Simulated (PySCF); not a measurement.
# Field gradients at the hydrogen positions

Compound: C4H5ClOSi.
Structure used (GFN2-xTB), in Å, numbered top down from 1:
```
atom  x, y, z in Å
O1     3.9198   -0.2267   -1.0740
C2     2.9373   -0.2648   -0.4561
C3     1.8286   -0.3070    0.2364
Cl4    2.0346   -0.7726    1.9177
C5     0.5106   -0.0063   -0.2831
C6    -0.6220   -0.0486    0.4178
Si7   -2.3151    0.3473   -0.2866
H8     0.5094    0.2680   -1.3294
H9    -0.5604   -0.3300    1.4614
H10   -2.1756    0.7013   -1.6995
H11   -3.1760   -0.8293   -0.1421
H12   -2.8900    1.4680    0.4617
```

Level: PBE0/pcSseg-1 (PySCF, non-relativistic); Q(2H) = 0.00286 b; rigid geometry, the same for H and D, with no vibrational averaging.

Task: What are Vzz, η and χzz (234.96 MHz × Q × Vzz) at all hydrogens?

Result: 
| atom | bonded to | bond length (Å) | Vzz (au) | η | χzz (kHz) |
| --- | --- | --- | --- | --- | --- |
| H8 | C5 | 1.082 | 0.3199 | 0.10 | 215 |
| H9 | C6 | 1.083 | 0.3244 | 0.06 | 218 |
| H10 | Si7 | 1.463 | 0.1627 | 0.02 | 109 |
| H11 | Si7 | 1.465 | 0.1613 | 0.01 | 108 |
| H12 | Si7 | 1.465 | 0.1613 | 0.01 | 108 |

Task: Average by the element that carries the hydrogen.

Result: on C: 216 kHz over 2 positions, mean bond length 1.082 Å; on Si: 109 kHz over 3 positions, mean bond length 1.464 Å.

Task: A static deuteron (I = 1) shows a doublet split by (3/2)χ, (3/4)χ(1 + η) and (3/4)χ(1 − η) with the field along z, y and x of the gradient. What are these for H9?

Result: With |χ| = 218.0 kHz and η = 0.063: 327, 174 and 153 kHz, to first order and without motion.

Isolated species at its GFN2-xTB geometry (one conformer only). GFN2-xTB bond lengths can be off by several hundredths of an ångström, more for odd bonds, and the gradients follow them. The basis is small and wasn't made for field gradients, so the couplings can be 20 % off.

Cost: the PBE0/pcSseg-1 NMR shielding run behind this (12 atoms in its input) took 21 s on one thread of AMD EPYC 7R43, with a peak memory of 0.76 GiB. The host was shared with other jobs, which can slow a run.
